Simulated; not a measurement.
Reactions of `N[SiH](O)F`.

Isolated molecules relaxed with PBE0-D4/def2-TZVP; ΔE leaves out vibrations. CBS: MP2 limit from def2 TZ/QZ plus the TZ coupled-cluster correction, frozen cores. Small cases extrapolate CCSD(T) itself. Functionals use def2-TZVPP. B3LYP here is the variant with VWN-RPA as its local correlation; programs differ in this. No spin–orbit coupling; open shells (•) take unrestricted orbitals. Spin–orbit coupling would lower the free atoms: a little for F. One conformer a species, not always the lowest.

```
                                                       reaction  B3LYP-D4 (eV)  HF/CBS(def2) (eV)  r2SCAN-D4 (eV)  B2PLYP (eV)  CCSD(T)/CBS(def2) (eV)
   `N[SiH](O)F` + `F[C](F)F`• → `N[Si](O)F`• + trifluoromethane          -0.46              -0.26           -0.46        -0.47                   -0.50
`N[SiH](O)F` + `B[SiH2][SiH3]` → `O[SiH](F)[SiH2][SiH3]` + `BN`          -0.90              -0.66           -0.85        -0.85                   -0.80
    `N[SiH](O)F` + `N[SiH](N)F` → `N[Si@H](F)N[Si@H](N)F` + H₂O           0.34               0.56            0.39         0.44                    0.34
   `N[SiH](O)F` + `N[SiH](F)S` → `N[Si@H](F)S[Si@@H](N)O` + H–F           0.83               1.30            0.82         0.96                    0.82
                        `N[SiH](O)F` + NH₃ → `N[SiH](N)O` + H–F           0.98               1.12            1.00         1.01                    0.94
                     `N[SiH](O)F` + F• → `[NH][SiH](O)F`• + H–F          -0.86              -0.28           -0.92        -0.83                   -0.86
   `N[SiH](O)F` + `N[SiH](O)O` → `N[Si@H](O)O[Si@@H](N)O` + H–F           0.22               0.35            0.27         0.31                    0.21
                     `N[SiH](O)F` + CH₃SH → `CS[SiH](N)F` + H₂O           0.51               0.76            0.50         0.58                    0.49
```

Largest T1 diagnostic: 0.014, for `F[C](F)F`•.

Extrapolated directly: `N[SiH](O)F` + F• → `[NH][SiH](O)F`• + H–F.

Wall times of runs on species here (2 to 15 atoms): PBE0-D4/def2-TZVPP single point (20 runs), 0.15 to 10 s each on 2 to 4 threads, plus one NVIDIA H100 GPU for 3 of the runs; PBE0-D4/def2-TZVP vibrational analysis (16 runs), 0.8 s to 3.2 min each on 2 to 4 threads. They ran on various AMD EPYC, Arm Neoverse and Intel Xeon processors (where recorded). Some hosts and some GPUs were shared, and the program was a development build.
